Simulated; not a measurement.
Cm4+, configuration [Rn] 5f6. Method: Dirac Kohn-Sham, LDA (Slater exchange, Perdew-Wang correlation), spin-unpolarised, spherical densities, finite nucleus; open shells are shared between the two j in proportion to 2j + 1; Fermi nuclear charge, rms radius 5.8153 fm; computed with a radial shooting solver on a logarithmic mesh with Libxc functionals.

Normalised radial functions P(r) = r R(r) (large component), r in bohr:

```
   r/bohr * 5d5/2, o 6p3/2, + 5f7/2 (the largest magnitude, 1.29, reaches the edge; | marks zero, & curves that meet)
 0.001681                             &
 0.002609                             &
 0.004052                             &
 0.006291                             &o
 0.009768                             &o
  0.01517                             +*o
  0.02336                             + * o
  0.03628                             +  o *
  0.05632                             o+       *
  0.08746                         o   |  +       *
   0.1358                         o   |  *   +
   0.2108                 *           |    o     +
   0.3274                  *          |   o +
   0.5043                    o+       |             *
    0.783         +                o  |                          *
    1.216           +                 |             * o
    1.888                   +         | *              o
    2.931                          +  *    o
    4.551                             &
```

5d5/2: eigenvalue -156.71 eV, 2 radial nodes at r = 0.150, 0.404 bohr, <r> = 0.814 bohr, 90 % of the charge inside 1.18 bohr. 6p3/2: eigenvalue -60.243 eV, 4 radial nodes at r = 0.0591, 0.165, 0.377, 0.841 bohr, <r> = 1.66 bohr, 90 % of the charge inside 2.37 bohr. 5f7/2: eigenvalue -45.405 eV, 1 radial node at r = 0.403 bohr, <r> = 1.16 bohr, 90 % of the charge inside 1.82 bohr.

Cost: the calculation behind this took 0.12 s (wall time) on one thread (processor not recorded).
